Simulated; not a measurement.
Q: These are the eigenvalues of the occupied orbitals of an atom or ion with whole-number occupations (hartree). Method: scalar-relativistic Kohn-Sham, r2SCAN, spin-polarised, spherical densities, finite nucleus; meta-GGA in the generalised Kohn-Sham scheme; Fermi nuclear charge, rms radius of each element as measured or else 0.836 A^(1/3) + 0.57 fm; computed with a radial shooting solver on a logarithmic mesh with Libxc functionals.

| orbital | eigenvalue |
|---|---|
| 1s | -5907.928 |
| 2s | -1505.737 |

Which element is it, and in what charge state? The configuration may be excited. Open shells, if any, are filled with parallel spins first.

A: Z = 101, mendelevium, charge +97: Md97+ in [He] 2s2. The 1s level, -5907.9 hartree, gives Z - s = 108.7 by -(Z - s)^2/2, which with screening and relativity narrows Z to a few neighbours, and with so few levels the electron count can be read from the list.

The calculation behind this took 0.07 s of wall time on one thread (processor not recorded).
